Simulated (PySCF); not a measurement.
Work out the structure from these simulated measurements.

Formula: C4H3F3O2.

| Quantity | Value |
| --- | --- |
| Dipole | 1.45 D [B97-2/pcSseg-2] |
| Rotational structure | rotational constants A, B, C: 3.349, 1.055, 0.806 GHz [PBE0-D3(BJ)/def2-TZVP] |
| 13C NMR | chemical shifts (computed TMS as zero) by class: 170.0 (1 C), 167.2 (1 C), 130.3 (1 C), 55.2 (1 C) ppm [GIAO B97-2/pcSseg-2] |
| 1H NMR | chemical shifts (computed TMS as zero) by class: 3.78 (3 H) ppm [GIAO B97-2/pcSseg-2] |
| NMR, other nuclei | isotropic shieldings of nuclei other than C and H, by class: -66 (1 O), 145 (1 O), 257 (1 F), 268 (1 F), 371 (1 F) ppm [GIAO B97-2/pcSseg-2] |

The electronic properties come from PySCF, for the isolated species, density fitting. Levels stand in brackets. Isolated species at its PBE0-D3(BJ)/def2-TZVP geometry (one conformer only). NMR values are class means; diastereotopic atoms form classes of their own.

Question: What is the compound? Reason from the data.

Answer: Numbering: `[CH3:1][O:2][C:3](=[O:4])[C:5]([F:6])=[C:7]([F:8])[F:9]`. Its formula, C4H3F3O2, gives 2 degrees of unsaturation: 0 rings and 2 π bonds in the structure found. 4 carbons fall into 4 classes; from least to most shielded: =CF2 carbon [C7] (170.0 ppm), ester carbonyl carbon [C3] (167.2 ppm), vinylic C–F carbon [C5] (130.3 ppm), methoxy carbon [C1] (55.2 ppm). All hydrogens form one class (3.78 ppm): methyl hydrogen. The other shieldings belong to: -66 ppm, ester carbonyl oxygen [O4]; 145 ppm, ester single-bonded oxygen [O2]; 257 ppm, vinyl fluorine [F8]; 268 ppm, vinyl fluorine [F9]; 371 ppm, vinyl fluorine [F6]. The optimised geometry has point group Cs and is an asymmetric top. Structure: `C(F)(C(OC)=O)=C(F)F`. The assignments are read from this structure; whether some other isomer fits the data as well wasn't checked.

The values belong to the conformer `[CH3:1][O:2][C:3](=[O:4])[C:5]([F:6])=[C:7]([F:8])[F:9]`: C1–O2–C3–O4 0°, O2–C3–C5–F6 0°.

Wall times with 12 atoms in the input: B97-2/pcSseg-2 NMR shielding, 68 s; PBE0-D3(BJ)/def2-TZVP geometry optimisation, 5.5 min. They ran on one thread of Arm Neoverse V2. The times give a sense of scale, and aren't a controlled comparison. The hosts were shared with other jobs, which can slow a run.
